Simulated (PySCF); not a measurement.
The aim was a calculation of C2H7Al (SMILES [CH3][AlH][CH3]), singlet, geometry from GFN2-xTB (such geometries of metal compounds can be far from the true shape) with DF-MP2/cc-pVDZ (PySCF).

Input for PySCF:
```python
from pyscf import gto, scf, mp

mol = gto.M(
    atom='''
Al    0.35260310   -0.09711732   -0.29478746
C    -0.55766178   -1.67207825    0.51167503
H    -0.15183040   -2.60671738    0.10447500
H    -1.63782478   -1.69250048    0.32465293
H    -0.44080796   -1.73112397    1.60019998
C    -0.03383636    1.83499432   -0.01716369
H     0.69137206    2.45811165   -0.55554906
H     0.01164550    2.14039833    1.03488490
H    -1.02619179    2.13517908   -0.37374132
H     1.51878583   -0.41831852   -1.26975348
''',
    basis='cc-pvdz',
    verbose=4,
)

mf = scf.RHF(mol)
mf = mf.density_fit(auxbasis='def2-universal-jkfit')
mf.kernel()

pt = mp.MP2(mf)
pt.kernel()
print('E(MP2) = %.10f' % pt.e_tot)
```

It wrote (shortened):

```
PySCF version 2.14.0

[INPUT] verbose = 4
[INPUT] num. atoms = 10
[INPUT] num. electrons = 32
[INPUT] charge = 0
[INPUT] spin (= nelec alpha-beta = 2S) = 0
[INPUT] symmetry False subgroup None
[INPUT] Mole.unit = angstrom
[INPUT] Symbol           X                Y                Z      unit          X                Y                Z       unit  Magmom
[INPUT]  1 Al     0.352603100000  -0.097117320000  -0.294787460000 AA    0.666323289673  -0.183525136752  -0.557067564356 Bohr   0.0
[INPUT]  2 C     -0.557661780000  -1.672078250000   0.511675030000 AA   -1.053828034337  -3.159769951342   0.966925671479 Bohr   0.0
[INPUT]  3 H     -0.151830400000  -2.606717380000   0.104475000000 AA   -0.286917873383  -4.925981932344   0.197429136864 Bohr   0.0
[INPUT]  4 H     -1.637824780000  -1.692500480000   0.324652930000 AA   -3.095040274226  -3.198362372895   0.613505123238 Bohr   0.0
[INPUT]  5 H     -0.440807960000  -1.731123970000   1.600199980000 AA   -0.833006317928  -3.271350190970   3.023939706734 Bohr   0.0
[INPUT]  6 C     -0.033836360000   1.834994320000  -0.017163690000 AA   -0.063941453452   3.467636704933  -0.032434673387 Bohr   0.0
[INPUT]  7 H      0.691372060000   2.458111650000  -0.555549060000 AA    1.306503843576   4.645157802103  -1.049835572160 Bohr   0.0
[INPUT]  8 H      0.011645500000   2.140398330000   1.034884900000 AA    0.022006805584   4.044766641176   1.955649031448 Bohr   0.0
[INPUT]  9 H     -1.026191790000   2.135179080000  -0.373741320000 AA   -1.939221434377   4.034903688101  -0.706268736233 Bohr   0.0
[INPUT] 10 H      1.518785830000  -0.418318520000  -1.269753480000 AA    2.870089260570  -0.790507435633  -2.399486322913 Bohr   0.0

nuclear repulsion = 94.9495812956483
number of shells = 36
number of NR pGTOs = 142
number of NR cGTOs = 81
basis = cc-pvdz
ecp = {}

******** <class 'pyscf.df.df_jk.DFRHF'> ********
method = DFRHF
initial guess = minao
damping factor = 0
level_shift factor = 0
DIIS = <class 'pyscf.scf.diis.CDIIS'>
diis_start_cycle = 1
diis_space = 8
diis_damp = 0
SCF conv_tol = 1e-09
SCF conv_tol_grad = None
SCF max_cycles = 50
direct_scf = False
Set gradient conv threshold to 3.16228e-05
Initial guess from minao.
******** <class 'pyscf.df.df.DF'> ********
auxbasis = def2-universal-jkfit
init E= -321.607305615521
  HOMO = -0.292583039382823  LUMO = 0.0178949879813146  gap/eV = 8.44854
cycle= 1 E= -321.696935922068  delta_E= -0.0896  |g|= 0.254  |ddm|= 2.31
  HOMO = -0.390181106085802  LUMO = 0.0608167925725622  gap/eV = 12.27228
cycle= 2 E= -321.723557417043  delta_E= -0.0266  |g|= 0.0632  |ddm|= 0.335
  HOMO = -0.400871660845139  LUMO = 0.0656320371236951  gap/eV = 12.69421
cycle= 3 E= -321.72573202206  delta_E= -0.00217  |g|= 0.0207  |ddm|= 0.117
  HOMO = -0.395869495631851  LUMO = 0.0665192317547985  gap/eV = 12.58224
cycle= 4 E= -321.725877999549  delta_E= -0.000146  |g|= 0.0031  |ddm|= 0.0226
  HOMO = -0.397055508770992  LUMO = 0.0660842397292511  gap/eV = 12.60267
cycle= 5 E= -321.725883954526  delta_E= -5.95e-06  |g|= 0.000461  |ddm|= 0.00708
  HOMO = -0.397074144479653  LUMO = 0.0661418157626845  gap/eV = 12.60475
cycle= 6 E= -321.72588412671  delta_E= -1.72e-07  |g|= 9.69e-05  |ddm|= 0.00136
  HOMO = -0.397098454006706  LUMO = 0.0661290842695759  gap/eV = 12.60506
cycle= 7 E= -321.725884133403  delta_E= -6.69e-09  |g|= 1.57e-05  |ddm|= 0.000281
  HOMO = -0.397095947189855  LUMO = 0.0661317677937143  gap/eV = 12.60507
cycle= 8 E= -321.725884133577  delta_E= -1.73e-10  |g|= 3.13e-06  |ddm|= 3.7e-05
  HOMO = -0.397096453340339  LUMO = 0.066131508548521  gap/eV = 12.60507
Extra cycle  E= -321.725884133582  delta_E= -5.29e-12  |g|= 1.11e-06  |ddm|= 6.4e-06
converged SCF energy = -321.725884133582

******** <class 'pyscf.mp.dfmp2.DFRMP2'> ********
nocc = 16, nmo = 81
E(DFRMP2) = -322.102462867395  E_corr = -0.376578733812669
E(SCS-DFRMP2) = -322.110493861111  E_corr = -0.38460972752867
E_corr(same-spin) = -0.0776362535152302
E_corr(oppo-spin) = -0.298942480297439
E(MP2) = -322.1024628674
```

Question: Why isn't this the intended calculation, and what should change?

Answer: frozen was left out, so core electrons are correlated in a valence basis. The run ends without an error, but with the wrong result: -322.10246 Eh against -322.09068 Eh for the correct input (-7.39 kcal/mol). Signs: MP2 correlation energy -0.3766 Eh in place of -0.3648 Eh. Mend: frozen=7.
```diff
-pt = mp.MP2(mf)
+pt = mp.MP2(mf, frozen=7)
 pt.kernel()
```
